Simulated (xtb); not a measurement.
xtb input (GFN-FF):

```bash
xtb mol.xyz --gfnff --opt tight --chrg 0 --uhf 0
```
mol.xyz:
```
4

Ti     0.01147195    -0.04122247    -0.01974891
O      1.49035328    -0.56621746    -0.35595347
F     -0.58342771    -0.37305303     1.64547716
F     -0.76937331     0.97712347    -1.28079896
```

Output:

```
           -------------------------------------------------
          |                Calculation Setup                |
           -------------------------------------------------

          ==================== Thresholds ====================
          CN  :   150.00000
          rep :   500.00000
          disp:  2500.00000
          HB1 :   250.00000
          HB2 :   450.00000

          Pauling EN used:
          Z : 8  EN :  3.44
          Z : 9  EN :  3.98
          Z :22  EN :  1.54
          electric field strengths (au): 0.000

           -------------------------------------------------
          |           Force Field Initialization            |
           -------------------------------------------------

          distances ...
          ----------------------------------------
          generating topology and atomic info file ...
          pair mat ...
          computing topology distances matrix with Floyd-Warshall algo ...
          making topology EEQ charges ...
          #fragments for EEQ constrain: 1
          ----------------------------------------
          generating topology and atomic info file ...
          pair mat ...
          computing topology distances matrix with Floyd-Warshall algo ...
          making topology EEQ charges ...
          #fragments for EEQ constrain: 1
          rings ...
          # BATM   0
          # H in HB   0
          doing iterative Hueckel for 3 subsystem(s) ...

  atom   neighbors  erfCN metchar sp-hybrid imet pi  qest     coordinates
    1  Ti      3    2.79   0.01         2    2    0   0.467    0.021679   -0.077899   -0.037320
    2  O       1    0.98   0.00         2    0    0  -0.256    2.816360   -1.069996   -0.672655
    3  F       1    0.98   0.00         0    0    0  -0.105   -1.102519   -0.704968    3.109501
    4  F       1    0.98   0.00         0    0    0  -0.105   -1.453905    1.846496   -2.420359

          #atoms :   4
          #bonds :   3
          #angl  :   3
          #tors  :   0
          #nmol  :   1
          #optfrag :   1
           -------------------------------------------------
          |                   G F N - F F                   |
          |          A general generic force-field          |
          |                  Version 1.0.3                  |
           -------------------------------------------------
          Number of HB bonds (bound hydrogen)     0
          Number of HB bonds (unbound hydrogen)   0
          Number of XB bonds                      0

[...]
   maximum displ.:     0.0056144 α      in ANC's #1, #2, #4, ...

   *** GEOMETRY OPTIMIZATION CONVERGED AFTER 10 ITERATIONS ***

------------------------------------------------------------------------
 total energy gain   :        -0.0064349 Eh       -4.0379 kcal/mol
 total RMSD          :         0.2297328 a0        0.1216 Å
 total power (kW/mol):        -1.6894729 (step)-9170.8679 (real)
------------------------------------------------------------------------

 ANCopt (total)                0 d,  0 h,  0 min,  0.002 sec
 optimizer setup                ...        0 min,  0.000 sec (  6.353%)
 model hessian                  ...        0 min,  0.000 sec ( 13.573%)
 ANC generation                 ...        0 min,  0.000 sec (  9.010%)
 coordinate transformation      ...        0 min,  0.000 sec (  2.130%)
 single point calculation       ...        0 min,  0.000 sec ( 17.096%)
 optimization log               ...        0 min,  0.000 sec ( 17.279%)
 hessian update                 ...        0 min,  0.000 sec (  1.302%)
 rational function              ...        0 min,  0.000 sec ( 13.796%)

================
 final structure:
================
4
 xtb: 6.7.1 (edcfbbe)
Ti           0.07340670116220       -0.01934337992008       -0.01358949926639
O            1.47989498690189       -0.58125303368218       -0.36222629045500
F           -0.61854729229931       -0.30835549697753        1.49789697817289
F           -0.78573018576478        0.90558242057979       -1.13310536845149

 Bond Distances (Angstroems)
 ---------------------------
Ti1-O2=1.5542        Ti1-F3=1.6873        Ti1-F4=1.6873        O2-Ti1=1.5542        F3-Ti1=1.6873        F4-Ti1=1.6873
 Ti O  Rav=1.5542 sigma=0.0000  Rmin=1.5542  Rmax=1.5542     1
 Ti F  Rav=1.6873 sigma=0.0000  Rmin=1.6873  Rmax=1.6873     2

 selected bond angles (degree)
 --------------------
F3-Ti1-O2=120.67               F4-Ti1-O2=120.67               F4-Ti1-F3=118.65

 selected dihedral angles (degree)
 ---------------------------------

           -------------------------------------------------
          |                Final Singlepoint                |
           -------------------------------------------------
         :::::::::::::::::::::::::::::::::::::::::::::::::::::
         ::                     SUMMARY                     ::
         :::::::::::::::::::::::::::::::::::::::::::::::::::::
         :: total energy              -0.628342591483 Eh    ::
         :: gradient norm              0.000281325221 Eh/a0 ::
         ::.................................................::
         :: bond energy               -0.475771845686 Eh    ::
         :: angle energy               0.000025580993 Eh    ::
         :: torsion energy             0.000000000000 Eh    ::
         :: repulsion energy           0.002814170964 Eh    ::
         :: electrostat energy        -0.154432738328 Eh    ::
         :: dispersion energy         -0.000977759426 Eh    ::
         :: HB energy                  0.000000000000 Eh    ::
         :: XB energy                  0.000000000000 Eh    ::
         :: bonded atm energy          0.000000000000 Eh    ::
         :: external energy            0.000000000000 Eh    ::
         :: add. restraining           0.000000000000 Eh    ::
         :: total charge              -0.000000000000 e     ::
         :::::::::::::::::::::::::::::::::::::::::::::::::::::

           -------------------------------------------------
          |                Property Printout                |
           -------------------------------------------------

molecular dipole:
                 x           y           z       tot (Debye)
 q only:       -0.417       0.161       0.101       1.165
           -------------------------------------------------
          |                Geometry Summary                 |
           -------------------------------------------------

      molecular mass/u    :      101.8629562
   center of mass at/Å    :        0.0050278       0.0110025       0.0047571
  moments of inertia/u·Å² :        0.6619698E+02   0.8001978E+02   0.1462154E+03
rotational constants/cm⁻¹ :        0.2546586E+00   0.2106683E+00   0.1152932E+00

 * 3 selected distances

     #   Z          #   Z                                           value/Å
     1  22 Ti       2   8 O                                       1.5541878 (min)
     1  22 Ti       3   9 F                                       1.6872819
     1  22 Ti       4   9 F                                       1.6872819 (max)

 * 2 distinct bonds (by element types)

   Z      Z             #   av. dist./Å        max./Å        min./Å
   8 O   22 Ti          1     1.5541878     1.5541878     1.5541878
   9 F   22 Ti          2     1.6872819     1.6872819     1.6872819

optimized geometry written to: xtbopt.xyz

           -------------------------------------------------
          | TOTAL ENERGY               -0.628342591483 Eh   |
          | GRADIENT NORM               0.000281325221 Eh/α |
           -------------------------------------------------
########################################################################
[WARNING] Runtime exception occurred
-1- gfnff_setup: Could not read topology file.
########################################################################

------------------------------------------------------------------------
------------------------------------------------------------------------
 total:
Note: The following floating-point exceptions are signalling: IEEE_UNDERFLOW_FLAG IEEE_DENORMAL
normal termination of xtb
 SCF:
 ANC optimizer:
```
